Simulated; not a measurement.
Computed with an electronic-structure code on PBE0-D4/def2-TZVP structures; ΔE is electronic, products minus reactants. CCSD(T)/CBS is the MP2 limit (def2-TZVPP, def2-QZVPP) plus CCSD(T) − MP2 in def2-TZVPP, frozen cores. Functionals use def2-TZVPP. For Se outer-core shells are correlated without core-valence functions, which leaves a few kJ/mol of doubt a bond. Scalar relativity is left out up to krypton. Each species was taken in one conformer, which may not be the lowest.

Consider the redistribution: `CC([SiH3])=[Se]` + `BNBNC` → `BNBN[SiH3]` + `CC(C)=[Se]`.

`CC([SiH3])=[Se]`:

Cartesian coordinates in Å:
```
C 0.803 1.108 0.467
C -0.458 0.513 -0.055
Si -0.485 -1.337 -0.406
Se -1.912 1.468 -0.350
H 0.713 2.181 0.639
H 1.624 0.919 -0.235
H 1.091 0.614 1.403
H -1.805 -1.759 -0.921
H -0.157 -2.062 0.853
H 0.586 -1.646 -1.395
```

`BNBNC`:

```xyz
13

B     1.106    1.211    1.030
N     0.562   -0.032    1.380
B     0.025   -1.119    0.581
N    -0.561   -0.980   -0.676
C    -0.866    0.208   -1.439
H     1.126    1.566   -0.111
H     1.575    1.901    1.890
H     0.674   -0.284    2.352
H     0.066   -2.226    1.042
H    -0.839   -1.835   -1.128
H    -0.060    0.483   -2.126
H    -1.776    0.055   -2.024
H    -1.033    1.053   -0.771
```

`BNBN[SiH3]`:

```xyz
13

B     0.810    1.102   -1.329
N    -0.443    1.367   -0.760
B    -1.301    0.514    0.029
N    -0.871   -0.669    0.663
Si    0.688   -1.387    0.970
H     1.322    0.033   -1.168
H     1.350    1.936   -1.996
H    -0.856    2.258   -0.995
H    -2.448    0.846    0.157
H    -1.620   -1.152    1.136
H     1.688   -0.353    1.332
H     0.479   -2.300    2.127
H     1.202   -2.193   -0.166
```

`CC(C)=[Se]`:

Cartesian coordinates in Å:
```
C -0.793 -0.100 0.992
C 0.461 -0.313 0.217
C 0.487 0.308 -1.136
Se 1.822 -1.236 0.858
H -0.755 -0.573 1.971
H -0.978 0.974 1.113
H -1.648 -0.494 0.431
H 0.325 1.390 -1.053
H 1.425 0.122 -1.655
H -0.345 -0.077 -1.739
```

Task: Is it downhill or uphill in electronic energy at CCSD(T)/CBS, and by how much? (Estimate.)

Result: The calculation gave: Downhill: ΔE = -103.6 kJ/mol.

Task: What do these levels give: r2SCAN-D4, ωB97M-V, PBE0, MP2/def2-TZVPP, CCSD(T)/def2-TZVPP, SCS-MP2/def2-QZVPP? (Best estimate.)

Result: The calculation gave: r2SCAN-D4 -105.2, ωB97M-V -105.3, PBE0 -99.6, MP2/def2-TZVPP -106.6, CCSD(T)/def2-TZVPP -102.4, SCS-MP2/def2-QZVPP -105.0 kJ/mol.

Largest T1 diagnostic among the species: 0.016.

In def2-TZVPP, CCSD(T) changes the Hartree–Fock value by +11.5 kJ/mol (the triples alone add +1.8 kJ/mol) and MP2 changes it by +7.3 kJ/mol. From PBE to PBE0 (25 % exact exchange), in def2-TZVPP and without D4, ΔE moves by −7.0 kJ/mol.

Wall-clock times of runs on species here (10 to 13 atoms): PBE0-D4/def2-TZVPP single point (4 runs), 1.5 to 3.9 s each; r2SCAN-D4/def2-TZVPP single point (4 runs), 2.1 to 6 s each; wB97M-V/def2-TZVPP single point (4 runs), 4.9 to 16 s each; MP2/def2-QZVPP single point (4 runs), 15 to 34 s each; PBE0-D4/def2-TZVP vibrational analysis (2 runs), 88 s to 2.4 min each; CCSD(T)/def2-TZVPP single point (4 runs), 40 s to 3 min each. They ran on 4 threads of various Arm Neoverse and Intel Xeon processors. The hosts were shared, and the program was a development build.
